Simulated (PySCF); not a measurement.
**Spin-rotation constants: `InChI=1S/CH11FOSi4/c2-6-7-3-5-1-4/h1,5-7H2,4H3`**

Geometry (Å), atoms numbered from 1 in this order:
```xyz
18

F    -3.689    2.293    0.064
Si   -2.156    1.770   -0.010
Si   -2.281   -0.480   -0.434
O    -0.738   -0.975   -0.483
Si    0.602   -1.881   -0.551
C     2.015   -0.738   -1.088
Si    2.271    0.801   -0.006
H    -1.620    2.214    1.280
H    -1.590    2.642   -1.042
H    -2.953   -1.296    0.590
H    -2.876   -0.855   -1.726
H     0.364   -2.951   -1.524
H     0.803   -2.424    0.793
H     2.936   -1.320   -1.105
H     1.843   -0.416   -2.116
H     2.595    0.402    1.367
H     3.396    1.577   -0.546
H     1.070    1.644   -0.004
```

The calculation used GIAO B3LYP/pcSseg-1 magnetisability, rotational g tensor and spin-rotation constants, non-relativistic, gas phase in PySCF 2.14.0. Geometry: GFN2-xTB.

(1) Give the nuclear spin-rotation constants along the inertial axes (H = +C I·J) beside the isotropic shieldings.

(2) How do the rotational constants and the g tensor change when H8, H9, H10, H11, H12, H13, H14, H15, H16, H17, H18 are replaced by deuterium?

Answers

(1) Rotational constants 1.6859, 0.5849, 0.4498 GHz. A star marks the isotopologue with that one atom substituted, in its own axes.
```
atom  isotope  Caa (kHz)  Cbb (kHz)  Ccc (kHz)  mean (kHz)  σ (ppm)
  F1      19F      1.039      0.094     -0.017       0.372    429.5
  H8       1H     -0.159     -0.018      0.003      -0.058     26.3
  H9       1H     -0.158     -0.019      0.003      -0.058     26.3
 H10       1H     -0.146     -0.020      0.001      -0.055     26.3
 H11       1H     -0.152     -0.021      0.003      -0.057     26.3
 H12       1H     -0.139      0.006     -0.023      -0.052     26.7
 H13       1H     -0.147     -0.050      0.021      -0.059     26.9
 H14       1H      0.003     -0.065     -0.060      -0.041     32.4
 H15       1H     -0.204     -0.067      0.002      -0.089     31.7
 H16       1H     -0.147     -0.054      0.013      -0.062     28.0
 H17       1H     -0.093     -0.014     -0.029      -0.046     27.8
 H18       1H      0.065     -0.053     -0.047      -0.012     28.4
 Si2    29Si*     -0.905     -0.402     -0.315      -0.541    341.7
 Si3    29Si*     -0.862     -0.375     -0.287      -0.508    379.3
  O4     17O*     -0.258     -0.010     -0.001      -0.090    327.0
 Si5    29Si*     -0.959     -0.366     -0.293      -0.539    363.1
  C6     13C*      0.155      0.078      0.054       0.096    186.5
 Si7    29Si*     -0.971     -0.310     -0.252      -0.511    411.9
```
For the geometry as given, no vibrational averaging.

(2) Constants 1.4280, 0.5383, 0.4129 GHz; g -0.0242, -0.0148, -0.0124, against -0.0285, -0.0161, -0.0134 before.

Time and hardware: the PySCF run behind this (18 atoms in its input) took 64 s of wall time on one thread of Intel Xeon Platinum 8488C, with a peak memory of 0.99 GiB. The host was shared with other jobs, which can slow a run.
